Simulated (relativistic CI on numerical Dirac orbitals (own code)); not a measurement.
**Electric-dipole transitions in Ds34+**

Method of calculation: Dirac-Coulomb-Breit CI, KLI orbitals optimised for each configuration, a model potential for QED, unscaled Slater integrals (own radial code, finite nucleus).

CI space (outside the closed core [Kr] 4d10): 4f¹⁴5s²5p⁶5d⁸, 4f¹⁴5s²5p⁶5d⁷5f, 4f¹⁴5s²5p⁵5d⁹, 4f¹⁴5s²5p⁶5d⁷6s, 4f¹⁴5s²5p⁶5d⁷5g, 4f¹⁴5s²5p⁵5d⁸5f, 4f¹⁴5s5p⁶5d⁹, 4f¹⁴5s²5p⁶5d⁶5f6s, 4f¹⁴5s²5p⁶5d⁷6p, 4f¹⁴5s²5p⁵5d⁸5g, 4f¹⁴5s5p⁶5d⁸5f, 4f¹⁴5s²5p⁶5d⁶6s6p, 4f¹⁴5s²5p⁶5d⁷6d, 4f¹⁴5s²5p⁵5d⁸6s, 4f¹⁴5s²5p⁶5d⁷6f, 4f¹⁴5s²5p⁶5d⁷7p, 4f¹⁴5s²5p⁵5d⁸6d, 4f¹³5s²5p⁶5d⁹, 4f¹⁴5p⁶5d⁹5f, 4f¹⁴5s²5p⁶5d⁶6s², 4f¹⁴5s²5p⁶5d⁵5f6s², 4f¹⁴5s²5p⁶5d⁵5g6s², 4f¹⁴5s²5p⁵5d⁶5f6s², 4f¹⁴5p⁶5d¹⁰, 4f¹⁴5p⁵5d¹⁰5f, 4f¹⁴5p⁶5d⁹6s, 4f¹⁴5p⁵5d¹⁰6s, 4f¹⁴5p⁵5d⁹5f6s. Double excitations out of closed p, d and f shells are left out; levels of such configurations are missing from the list, as are those of other unlisted configurations, and high levels can miss mixing partners. These lack a partner that the ground configuration has and come out too high: 4f¹⁴5s²5p⁵5d⁸5g, 4f¹⁴5s²5p⁵5d⁸6d.

```
λ vac (Å)                  Lower                       Upper   A (s⁻¹)  log gf  S velocity/length
   38.265  4f¹⁴5s²5p⁶5d⁸ ³F4 [1]  4f¹⁴5s²5p⁶5d⁷6p ³G°5 [275]  2.59e+12    0.80               0.80
   46.723  4f¹⁴5s²5p⁶5d⁸ ³F3 [4]  4f¹⁴5s²5p⁶5d⁷5f ³D°3 [240]  2.43e+12    0.75               0.71
   46.726  4f¹⁴5s²5p⁶5d⁸ ³F3 [4]  4f¹⁴5s²5p⁶5d⁷5f ¹G°4 [239]  2.92e+12    0.93               0.76
   46.940  4f¹⁴5s²5p⁶5d⁸ ¹G4 [7]  4f¹⁴5s²5p⁶5d⁷5f ¹H°5 [246]  9.97e+12    1.56               0.76
   46.953  4f¹⁴5s²5p⁶5d⁸ ¹D2 [2]  4f¹⁴5s²5p⁶5d⁷5f ¹D°2 [166]  9.21e+12    1.18               0.73
   46.962  4f¹⁴5s²5p⁶5d⁸ ³F4 [1]  4f¹⁴5s²5p⁶5d⁷5f ³G°5 [158]  9.12e+12    1.52               0.75
   46.981  4f¹⁴5s²5p⁶5d⁸ ¹D2 [2]  4f¹⁴5s²5p⁶5d⁷5f ¹F°3 [165]  8.58e+12    1.30               0.72
   47.012  4f¹⁴5s²5p⁶5d⁸ ³P2 [5]  4f¹⁴5s²5p⁶5d⁷5f ³D°2 [242]  5.19e+12    0.93               0.71
   47.031  4f¹⁴5s²5p⁶5d⁸ ³F4 [1]  4f¹⁴5s²5p⁶5d⁷5f ³D°3 [156]  8.19e+12    1.28               0.71
   47.075  4f¹⁴5s²5p⁶5d⁸ ¹S0 [3]  4f¹⁴5s²5p⁶5d⁷5f ¹P°1 [193]  8.89e+12    0.95               0.71
   47.120  4f¹⁴5s²5p⁶5d⁸ ³F4 [1]  4f¹⁴5s²5p⁶5d⁷5f ³F°4 [155]  8.63e+12    1.41               0.70
   47.171  4f¹⁴5s²5p⁶5d⁸ ¹D2 [2]  4f¹⁴5s²5p⁶5d⁷5f ¹P°1 [164]  8.38e+12    0.92               0.68
   47.252  4f¹⁴5s²5p⁶5d⁸ ³P2 [5]  4f¹⁴5s²5p⁶5d⁷5f ³D°3 [240]  6.91e+12    1.21               0.73
   47.259  4f¹⁴5s²5p⁶5d⁸ ³F3 [4]  4f¹⁴5s²5p⁶5d⁷5f ³F°3 [238]  3.36e+12    0.90               0.71
   47.396  4f¹⁴5s²5p⁶5d⁸ ³F3 [4]  4f¹⁴5s²5p⁶5d⁷5f ³G°4 [236]  6.45e+12    1.29               0.74
   47.404  4f¹⁴5s²5p⁶5d⁸ ³F2 [8]  4f¹⁴5s²5p⁶5d⁷5f ³G°3 [280]  9.53e+12    1.35               0.74
   47.476  4f¹⁴5s²5p⁶5d⁸ ³F3 [4]  4f¹⁴5s²5p⁶5d⁷5f ³D°2 [235]  4.40e+12    0.87               0.69
   47.560  4f¹⁴5s²5p⁶5d⁸ ¹G4 [7]  4f¹⁴5s²5p⁶5d⁷5f ¹G°4 [239]  5.96e+12    1.26               0.66
   48.113  4f¹⁴5s²5p⁶5d⁸ ¹G4 [7]  4f¹⁴5s²5p⁶5d⁷5f ³F°3 [238]  3.33e+12    0.91               0.70
   50.093  4f¹⁴5s²5p⁶5d⁸ ³F2 [8]  4f¹⁴5s²5p⁶5d⁷5f ³F°2 [263]  5.21e+12    0.99               0.67
```

Terms are leading LS components. Brackets give the number of a level in order of energy, since labels repeat. The list gives strong lines, with weight on those to low levels, among the lowest 400 of 6996 levels, so that lines to higher ones, which can be the strongest, are missing. Levels whose partners in the same complex of configurations lie outside the list can be far off, and so can their lines. Rates are taken at the computed energies, electric ones in the length gauge. A velocity-to-length ratio far from 1 marks an uncertain rate.

At this charge energies of transitions that change n are usually good to better than 1 %, and those within a shell (Δn = 0) to a few per cent. Terms inside the open d or f shell come out 10 to 20 % too wide with unscaled integrals.

LS names give the leading component of a level, which can be under half, so a name can repeat, a term be missing and a line seem to break the LS rules.

Cost: the calculation behind this took 16 s on one thread of Arm Neoverse N1. The host was shared, so the time is rough.
